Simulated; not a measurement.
Species: the nobelium ion No3+. Configuration: [Xe] 4f14 5d10 5f14 6p6 6s(up 0.5, down 0.5) (fractional occupations, a model configuration).

Method: scalar-relativistic Kohn-Sham, BLYP, spin-polarised, spherical densities, point nucleus; computed with a radial shooting solver on a logarithmic mesh with Libxc functionals.

Energy parts (hartree):
part                       energy
total                 -36590.0424
kinetic                45544.4124
electron-nucleus      -94861.6767
Hartree                13299.9301
exchange-correlation    -572.7082

Orbitals (lengths in bohr, moments of r in powers of bohr; <r^-3> diverges for s and p1/2; r(max) is where P^2 peaks):
1s: occ. 2; eigenvalue (hartree) -5531.444; r(max) 0.006595
2s: occ. 2; eigenvalue (hartree) -1078.527; r(max) 0.04071
2p: occ. 6; eigenvalue (hartree) -855.7677; r(max) 0.03612; <r^-3> 74870
3s: occ. 2; eigenvalue (hartree) -281.5966; r(max) 0.1163
3p: occ. 6; eigenvalue (hartree) -221.2737; r(max) 0.1221; <r^-3> 18930
3d: occ. 10; eigenvalue (hartree) -177.7793; r(max) 0.1004; <r^-3> 1885
4s: occ. 2; eigenvalue (hartree) -76.55931; r(max) 0.2580
4p: occ. 6; eigenvalue (hartree) -56.98492; r(max) 0.2815; <r^-3> 5253
4d: occ. 10; eigenvalue (hartree) -40.40976; r(max) 0.2840; <r^-3> 486.2
4f: occ. 14; eigenvalue (hartree) -23.86047; r(max) 0.2421; <r^-3> 112.7
5s: occ. 2; eigenvalue (hartree) -18.53532; r(max) 0.5226
5p: occ. 6; eigenvalue (hartree) -12.22945; r(max) 0.5884; <r^-3> 1379
5d: occ. 10; eigenvalue (hartree) -6.50302; r(max) 0.6545; <r^-3> 107.6
6s: occ. 1; eigenvalue (hartree) -3.45547; r(max) 1.091
6p: occ. 6; eigenvalue (hartree) -2.00070; r(max) 1.337; <r^-3> 209.8
5f: occ. 14; eigenvalue (hartree) -1.31562; r(max) 0.7835; <r^-3> 13.61

The highest occupied level is 5f at -35.800 eV. The density falls to 0.001 e/bohr^3 at r = 3.28 bohr. Summed over all electrons, <r^2> = 47.26 bohr^2, which gives a Langevin (diamagnetic) susceptibility term of -37.4 x 10^-6 cm^3/mol.

The calculation behind this took 0.32 s on one thread (processor not recorded).
